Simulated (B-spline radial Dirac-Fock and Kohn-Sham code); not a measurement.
Core and valence levels of Fr⁴⁹⁺

System: the Fr⁴⁹⁺ ion in the configuration 1s2 2s2 2p6 3s2 3p6 3d10 4s2 4p6 4d2; nuclear rms radius 5.6951 fm (A = 223).

These are calculated numbers from a radial finite-basis atomic code; the model is multi-electron Dirac-Fock with separately optimised hole states, Breit and Lamb-shift corrections added in first order. The model has no electron correlation. Energies are counted from the vacuum level.

All terms are in eV, carry their sign (relaxation lowers the binding energy) and add up to the binding energy; ⟨r⟩ is the mean radius of the orbital in the initial state.

```
  subshell  −ε (Koopmans)  relaxation    Breit      QED  binding energy  ⟨r⟩ (bohr)
    K (1s)       104351.5      -64.63  -398.13  -210.13        103678.6       0.015
   L1 (2s)        21296.5      -26.17   -49.10   -33.59         21187.6       0.061
L2 (2p1/2)        20564.5      -31.23   -79.75    -1.78         20451.8       0.050
L3 (2p3/2)        17648.5      -26.52   -44.89    -4.10         17572.9       0.060
   M1 (3s)         7130.7       -6.47   -10.46    -8.11          7105.6       0.158
M2 (3p1/2)         6806.9       -7.40   -16.93    -0.66          6782.0       0.148
M3 (3p3/2)         6117.2       -6.06    -9.20    -1.13          6100.8       0.165
M4 (3d3/2)         5607.6       -8.09    -7.76     0.58          5592.3       0.143
M5 (3d5/2)         5464.3       -7.52    -5.29     0.22          5451.7       0.147
   N1 (4s)         3293.4       -0.93    -3.34    -2.60          3286.6       0.320
N2 (4p1/2)         3140.6       -1.05    -5.27    -0.20          3134.0       0.315
N3 (4p3/2)         2918.4       -0.85    -2.83    -0.36          2914.4       0.339
 N4,5 (4d)         2678.9       -0.93    -1.74     0.11          2676.3       0.333
```

For the deepest level, K (1s), the Breit terms make up -0.384 % of the binding energy, QED -0.203 % and orbital relaxation -0.062 %.

Spin-orbit splittings: 2p 2878.8 eV, 3p 681.1 eV, 3d 140.6 eV, 4p 219.7 eV.

Going to the tabulated ground configuration of the next ion removes an electron from N4,5 (4d), computed at 2676.3 eV. NIST lists 2706 ± 4 eV as the ionisation energy of this species (theoretical), +29.71 eV from the computed value. Where a p, d or f shell is open in either ion the computed value averages over both j values and all terms, while the table refers to the lowest levels; that difference holds spin-orbit splitting (largest in heavy or highly charged ions), term energies where several electrons share open shells, and correlation, and it can reach 10 % or more.
